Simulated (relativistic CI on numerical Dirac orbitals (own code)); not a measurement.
**Calculated levels, Fl XC**

Calculated at this level of theory: Dirac-Coulomb-Breit CI, separate exchange-only KLI orbitals for each configuration, QED by a radiative potential, unscaled Slater integrals (own radial code, finite nucleus).

Configuration list (outside the closed core [Ne]): 3s2.3p6.3d7, 3s2.3p5.3d8, 3s2.3p4.3d9, 3s.3p6.3d8, 3p6.3d9, 3s2.3p6.3d6.4s, 3s.3p5.3d9, 3s2.3p6.3d6.4p, 3s2.3p6.3d6.4d, 3s2.3p4.3d8.4s, 3s2.3p5.3d7.4s, 3s2.3p6.3d6.4f, 3s2.3p6.3d5.4s2, 3s2.3p4.3d8.4p, 3s2.3p5.3d7.4p, 3s2.3p6.3d6.5s. Levels of other configurations are missing.

The lowest level is 3s2.3p6.3d7 4F_9/2, with 51 % of that term; Hund's rules for 3s2.3p6.3d7 give 4F with J = 9/2, in agreement.

| No. | Configuration | Term | J | E (10³ cm⁻¹) | % | Next component (%) | jj configuration (%) |
| --- | --- | --- | --- | --- | --- | --- | --- |
| 1 | 3s2.3p6.3d7 | 4F | 9/2 | 0.0 | 51 | 41 2G | 3d5/2^3 (100) |
| 2 | 3s2.3p6.3d7 | 2P | 3/2 | 204.0 | 49 | 31 2D | 3d5/2^3 (100) |
| 3 | 3s2.3p6.3d7 | 2D | 5/2 | 324.6 | 54 | 20 4P | 3d5/2^3 (100) |
| 4 | 3s2.3p6.3d7 | 4F | 7/2 | 4228.1 | 79 | 20 2G | 3d3/2^3 3d5/2^4 (100) |
| 5 | 3s2.3p6.3d7 | 4F | 9/2 | 4291.8 | 42 | 38 2H | 3d3/2^3 3d5/2^4 (100) |
| 6 | 3s2.3p6.3d7 | 4P | 3/2 | 4385.0 | 38 | 33 2D | 3d3/2^3 3d5/2^4 (100) |
| 7 | 3s2.3p6.3d7 | 2H | 11/2 | 4394.8 | 100 |  | 3d3/2^3 3d5/2^4 (100) |
| 8 | 3s2.3p6.3d7 | 4P | 5/2 | 4418.1 | 51 | 29 2D | 3d3/2^3 3d5/2^4 (100) |
| 9 | 3s2.3p6.3d7 | 2P | 1/2 | 4423.1 | 52 | 48 4P | 3d3/2^3 3d5/2^4 (100) |
| 10 | 3s2.3p6.3d7 | 2F | 7/2 | 4535.9 | 66 | 31 2G | 3d3/2^3 3d5/2^4 (100) |
| 11 | 3s2.3p6.3d7 | 2F | 5/2 | 4588.1 | 55 | 31 2D | 3d3/2^3 3d5/2^4 (100) |
| 12 | 3s2.3p6.3d7 | 2D | 3/2 | 4875.4 | 89 | 8 2P | 3d3/2^3 3d5/2^4 (100) |
| 13 | 3s2.3p6.3d7 | 4F | 5/2 | 8544.5 | 72 | 25 2D | 3d3/2^2 3d5/2^5 (100) |
| 14 | 3s2.3p6.3d7 | 4P | 3/2 | 8619.0 | 37 | 36 4F | 3d3/2^2 3d5/2^5 (100) |
| 15 | 3s2.3p6.3d7 | 2H | 9/2 | 8637.6 | 54 | 39 2G | 3d3/2^2 3d5/2^5 (100) |
| 16 | 3s2.3p6.3d7 | 2G | 7/2 | 8676.2 | 49 | 33 2F | 3d3/2^2 3d5/2^5 (100) |
| 17 | 3s2.3p6.3d7 | 4P | 1/2 | 8691.4 | 52 | 48 2P | 3d3/2^2 3d5/2^5 (100) |
| 18 | 3s2.3p6.3d7 | 2D | 5/2 | 9064.0 | 61 | 24 2F | 3d3/2^2 3d5/2^5 (100) |
| 19 | 3p5.3d8(3F) | 4G° | 11/2 | 9212.6 | 84 | 16 2H° | 3p3/2^3 3d5/2^4 (100) |
| 20 | 3p5.3d8(1D) | 2D° | 5/2 | 9390.9 | 54 | 18 4P° | 3p3/2^3 3d5/2^4 (100) |
| 21 | 3p5.3d8(1D) | 2F° | 7/2 | 9410.4 | 52 | 40 4D° | 3p3/2^3 3d5/2^4 (100) |
| 22 | 3p5.3d8(3F) | 4F° | 9/2 | 9472.5 | 56 | 38 2G° | 3p3/2^3 3d5/2^4 (100) |
| 23 | 3p5.3d8(1D) | 2P° | 1/2 | 9669.2 | 58 | 27 2S° | 3p3/2^3 3d5/2^4 (100) |
| 24 | 3p5.3d8(3F) | 2F° | 7/2 | 9857.6 | 46 | 38 4D° | 3p3/2^3 3d5/2^4 (100) |
| 25 | 3p5.3d8(1S) | 2P° | 3/2 | 9893.3 | 62 | 13 2D° | 3p3/2^3 3d5/2^4 (100) |
| 26 | 3p5.3d8(3F) | 2D° | 5/2 | 9902.1 | 58 | 17 2F° | 3p3/2^3 3d5/2^4 (100) |
| 27 | 3p5.3d8(1S) | 2P° | 3/2 | 10042.7 | 46 | 28 2D° | 3p3/2^3 3d5/2^4 (100) |
| 28 | 3s2.3p6.3d7 | 2D | 3/2 | 12958.8 | 47 | 31 4F | 3d3/2 3d5/2^6 (100) |
| 29 | 3p5.3d8(3F) | 4G° | 9/2 | 13534.4 | 63 | 22 2G° | 3p3/2^3 3d3/2^3 3d5/2^5 (100) |
| 30 | 3p5.3d8(3F) | 4F° | 7/2 | 13616.2 | 33 | 28 4D° | 3p3/2^3 3d3/2^3 3d5/2^5 (100) |
| 31 | 3p5.3d8(1G) | 2H° | 11/2 | 13786.4 | 84 | 16 4G° | 3p3/2^3 3d3/2^3 3d5/2^5 (100) |
| 32 | 3p5.3d8(3P) | 4P° | 5/2 | 13789.3 | 37 | 28 2F° | 3p3/2^3 3d3/2^3 3d5/2^5 (100) |
| 33 | 3p5.3d8(3F) | 2D° | 3/2 | 13797.3 | 43 | 41 4D° | 3p3/2^3 3d3/2^3 3d5/2^5 (100) |
| 34 | 3p5.3d8(3F) | 4D° | 5/2 | 13804.0 | 50 | 20 2F° | 3p3/2^3 3d3/2^3 3d5/2^5 (100) |
| 35 | 3p5.3d8(3P) | 2S° | 1/2 | 13810.7 | 38 | 23 4P° | 3p3/2^3 3d3/2^3 3d5/2^5 (100) |
| 36 | 3p5.3d8(1G) | 2G° | 7/2 | 13870.7 | 47 | 36 2F° | 3p3/2^3 3d3/2^3 3d5/2^5 (100) |
| 37 | 3p5.3d8(3P) | 2D° | 5/2 | 14020.2 | 37 | 32 4D° | 3p3/2^3 3d3/2^3 3d5/2^5 (100) |
| 38 | 3p5.3d8(1G) | 2G° | 7/2 | 14045.6 | 37 | 25 4F° | 3p3/2^3 3d3/2^3 3d5/2^5 (99) |
| 39 | 3p5.3d8(1G) | 2G° | 9/2 | 14088.3 | 66 | 19 2H° | 3p3/2^3 3d3/2^3 3d5/2^5 (100) |
| 40 | 3p5.3d8(3P) | 4S° | 3/2 | 14094.0 | 38 | 27 2P° | 3p3/2^3 3d3/2^3 3d5/2^5 (100) |
| 41 | 3p5.3d8(3P) | 2D° | 3/2 | 14233.8 | 55 | 17 4P° | 3p3/2^3 3d3/2^3 3d5/2^5 (100) |
| 42 | 3p5.3d8(1G) | 2F° | 5/2 | 14284.7 | 74 | 18 2D° | 3p3/2^3 3d3/2^3 3d5/2^5 (100) |
| 43 | 3p5.3d8(3P) | 2P° | 1/2 | 14323.6 | 68 | 24 4D° | 3p3/2^3 3d3/2^3 3d5/2^5 (100) |
| 44 | 3p5.3d8(3F) | 4D° | 3/2 | 18059.7 | 29 | 27 4F° | 3p3/2^3 3d3/2^2 3d5/2^6 (100) |
| 45 | 3p5.3d8(3F) | 2G° | 7/2 | 18155.7 | 37 | 29 2F° | 3p3/2^3 3d3/2^2 3d5/2^6 (100) |
| 46 | 3p5.3d8(1D) | 2D° | 5/2 | 18168.0 | 27 | 26 4F° | 3p3/2^3 3d3/2^2 3d5/2^6 (100) |
| 47 | 3p5.3d8(3F) | 4D° | 1/2 | 18171.0 | 65 | 31 2P° | 3p3/2^3 3d3/2^2 3d5/2^6 (100) |
| 48 | 3p5.3d8(1S) | 2P° | 3/2 | 18544.4 | 46 | 18 4D° | 3p3/2^3 3d3/2^2 3d5/2^6 (100) |
| 49 | 3p4(1D).3d9 | 2F | 7/2 | 18938.4 | 50 | 40 4D | 3p3/2^2 3d5/2^5 (100) |
| 50 | 3p4(3P).3d9 | 4F | 9/2 | 18956.0 | 67 | 33 2G | 3p3/2^2 3d5/2^5 (100) |
| 51 | 3p4(3P).3d9 | 2P | 1/2 | 19115.0 | 69 | 18 2S | 3p3/2^2 3d5/2^5 (100) |
| 52 | 3p4(1S).3d9 | 2D | 5/2 | 19377.3 | 71 | 21 4D | 3p3/2^2 3d5/2^5 (100) |
| 53 | 3p4(3P).3d9 | 2P | 3/2 | 19485.0 | 47 | 33 2D | 3p3/2^2 3d5/2^5 (100) |
| 54 | 3p4(1S).3d9 | 2D | 5/2 | 19542.1 | 51 | 27 4P | 3p3/2^2 3d5/2^5 (99) |
| 55 | 3p4(3P).3d9 | 4P | 3/2 | 23410.0 | 28 | 27 2D | 3p3/2^2 3d3/2^3 3d5/2^6 (100) |
| 56 | 3p4(3P).3d9 | 2F | 7/2 | 23500.1 | 38 | 30 2G | 3p3/2^2 3d3/2^3 3d5/2^6 (100) |
| 57 | 3p4(1D).3d9 | 2F | 5/2 | 23525.3 | 33 | 27 4D | 3p3/2^2 3d3/2^3 3d5/2^6 (100) |
| 58 | 3p4(3P).3d9 | 4P | 1/2 | 23527.9 | 56 | 20 2P | 3p3/2^2 3d3/2^3 3d5/2^6 (100) |
| 59 | 3p4(1S).3d9 | 2D | 3/2 | 23826.4 | 72 | 14 4D | 3p3/2^2 3d3/2^3 3d5/2^6 (100) |
| 60 | 3p5.3d8(3F) | 4D° | 7/2 | 34537.7 | 44 | 26 2F° | 3p1/2 3p3/2^4 3d5/2^4 (100) |
| 61 | 3d6(3F).4s | 4F | 9/2 | 34600.2 | 43 | 22 6D | 3d5/2^2 4s (100) |
| 62 | 3p5.3d8(3F) | 2G° | 9/2 | 34649.2 | 43 | 24 4G° | 3p1/2 3p3/2^4 3d5/2^4 (100) |
| 63 | 3d6(3F).4s | 2F | 7/2 | 34653.7 | 32 | 23 2G | 3d5/2^2 4s (100) |
| 64 | 3p5.3d8(1D) | 2P° | 3/2 | 34706.2 | 30 | 29 2D° | 3p1/2 3p3/2^4 3d5/2^4 (100) |
| 65 | 3d6(3P).4s | 4P | 5/2 | 34747.6 | 34 | 27 2D | 3d5/2^2 4s (100) |
| 66 | 3p5.3d8(1D) | 2F° | 5/2 | 34767.6 | 39 | 32 2D° | 3p1/2 3p3/2^4 3d5/2^4 (100) |
| 67 | 3d6(1D).4s | 2D | 3/2 | 34778.0 | 34 | 28 2P | 3d5/2^2 4s (100) |
| 68 | 3d6(3P).4s | 4P | 1/2 | 35069.3 | 41 | 32 2S | 3d5/2^2 4s (99) |
| 69 | 3p5.3d8(1S) | 2P° | 1/2 | 35070.6 | 68 | 23 4D° | 3p1/2 3p3/2^4 3d5/2^4 (100) |
| 70 | 3d6(3F).4p | 4D° | 7/2 | 36183.8 | 27 | 21 2F° | 3d5/2^2 4p1/2 (100) |

Energies count from the lowest computed level; ° marks odd parity. Percentages are summed over parent terms; the parents shown are those of the largest component, closed shells are left out there. Filled j subshells are mostly left out of the jj labels.

The mean weight of the leading LS term, summed over parents, in these 70 levels is 51 %, and that of the leading jj configuration (from the same eigenvectors) 100 %, so jj coupling describes them better and the LS labels are nominal.

At this charge energies of transitions that change n are usually good to better than 1 %, and those within a shell (Δn = 0) to a few per cent.

LS names give the leading component of a level, which can be under half, so a name can repeat, a term be missing and a line seem to break the LS rules.

Run time: the calculation behind this took 1.2 s on one thread (processor not recorded).
